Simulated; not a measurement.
Reactions of C$_{2}$H$_{7}$BO$_{2}$S (`COB(S)OC`).

Calculated with an electronic-structure code (gas phase, PBE0-D4/def2-TZVP geometries, no zero-point term in ΔE). CBS: MP2 limit from def2 TZ/QZ plus the TZ coupled-cluster correction, frozen cores. This one scheme is used for every species, atoms too. Open shells (•) are unrestricted, without spin–orbit coupling. Spin–orbit coupling would lower the free atoms: a little for B, C, O, S. For Br, Se outer-core shells are correlated without core-valence functions, so the limit isn't a true one: a few kJ/mol of doubt a bond, and 10 to 20 or more in all where bonds break to atoms. Scalar relativity is left out up to krypton. One conformer a species, not always the lowest.

(1) Order these by ΔE at CCSD(T)/CBS, lowest first. (Best estimate.)
A. `COB(S)OC` → B• + 2 C• + 7 H• + 2 O• + S•
B. `COB(S)OC` + HBr → `COB(S)Br` + CH₃OH
C. `COB(S)OC` + `OC(O)[SeH]` → `C[Se]C(O)O` + `COB(O)S`
D. `COB(S)OC` → `CO[B]S`• + `C[O]`•
E. `COB(S)OC` + H₂ → `COBS` + CH₃OH
F. `COB(S)OC` + HCl → `COB(Cl)OC` + H₂S
G. `COB(S)OC` + H–F → `COB(F)S` + CH₃OH
H. `COB(S)OC` + CH₄ → `COB(C)OC` + H₂S

Largest T1 diagnostic: 0.019, for `C[O]`•.

Results:

(1) C (-16.0 kcal/mol), F (-5.7 kcal/mol), G (-1.1 kcal/mol), B (+11.5 kcal/mol), H (+14.7 kcal/mol), E (+24.8 kcal/mol), D (+138.9 kcal/mol), A (+1232.8 kcal/mol).

Wall-clock times of runs on species here (2 to 15 atoms): PBE0-D4/def2-TZVP relaxation (18 runs), 0.15 s to 3.1 min each on 2 to 4 threads, plus one NVIDIA H100 GPU for 4 of the runs; PBE0-D4/def2-TZVP vibrational analysis (13 runs), 0.15 s to 3.7 min each on 2 to 4 threads. They ran on various AMD EPYC, Arm Neoverse and Intel Xeon processors (where recorded). Some hosts and some GPUs were shared, and the program was a development build.
